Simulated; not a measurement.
Reactions of CH5NSSi (`C=N[SiH2]S`).

Gas-phase electronic energies from the program, PBE0-D4/def2-TZVP geometries. CBS: MP2 limit from def2 TZ/QZ plus the TZ coupled-cluster correction, frozen cores. This one scheme is used for every species. DFT in def2-TZVPP. Elements past krypton have def2 core potentials. For Ge, Sb, Sn outer-core shells are correlated without core-valence functions, which leaves a few kJ/mol of doubt a bond. Scalar relativity is left out up to krypton. One conformer a species, not always the lowest. Close contacts that the SMILES don't draw, and that count in the energies: S···Al 2.50 Å in `[CH3][AlH][CH2]S`.

| reaction | ωB97X-V (eV) |
| --- | --- |
| `C=N[SiH2]S` + `OCS` → `SCO[SiH2]S` + `C=N` | -0.70 |
| `C=N[SiH2]S` + `C[CH](C)[SbH2]` → `C=N[SiH2][SbH2]` + `CC(C)S` | 0.37 |
| `C=N[SiH2]S` + `C[CH2][AlH][CH3]` → `C=N[SiH2]C` + `[CH3][AlH][CH2]S` | 0.34 |
| `C=N[SiH2]S` + `C#[C][GeH3]` → `C#C[SiH2]S` + `C=[N][GeH3]` | 0.27 |
| `C=N[SiH2]S` + `N=[C](S)[SnH3]` → `S[SiH2][SnH3]` + `C=NC(=N)S` | 0.06 |
| `C=N[SiH2]S` + H₂ → `[SiH3]S` + `C=N` | 0.20 |
| `C=N[SiH2]S` + `O=CC[SiH2]O` → `O[SiH2]C[SiH2]S` + `C=NC=O` | 0.25 |
| `C=N[SiH2]S` + `OCS` → `OCS[SiH2]S` + `C=N` | -0.34 |
| `C=N[SiH2]S` + H₂O → `O[SiH2]S` + `C=N` | -0.63 |

Q: Give the CCSD(T)/CBS values in the same order. (An estimate is asked.)

A: Computed: -0.71, 0.41, 0.34, 0.26, 0.15, 0.23, 0.27, -0.37, -0.59 eV.

Largest T1 diagnostic: 0.016, for `C=NC=O`.

Wall-clock times of runs on species here (2 to 13 atoms): PBE0-D4/def2-TZVPP single point (24 runs), 0.05 to 5 s each; PBE0-D4/def2-TZVP vibrational analysis (18 runs), 0.15 s to 3.6 min each. They ran on 2 to 4 threads of various AMD EPYC, Arm Neoverse and Intel Xeon processors (where recorded). Some hosts were shared with other jobs. The program was a development build.
